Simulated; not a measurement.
The gradient vanishes at this geometry of Al(Me)Cl (point group Cs).

```xyz
6

Al     0.8608    -0.5696     0.9264
C     -0.0074     0.5558    -0.4276
H     -0.9613     0.9163    -0.0284
H     -0.2294    -0.0577    -1.3071
H      0.5896     1.4135    -0.7393
Cl    -0.2522    -2.2582     1.5760
```
Charge 0, spin multiplicity 2.

Task: Is this stationary point a minimum or a saddle point for r2SCAN/def2-TZVP, unrestricted as run? Give the evidence from the Hessian.

Result: Minimum. Harmonic wavenumbers (cm⁻¹): 70, 159, 475, 552, 620, 682, 1174, 1426, 1438, 3017, 3098, 3133. No other multiplicity that converged ends lower. At this point <S²> = 0.75.
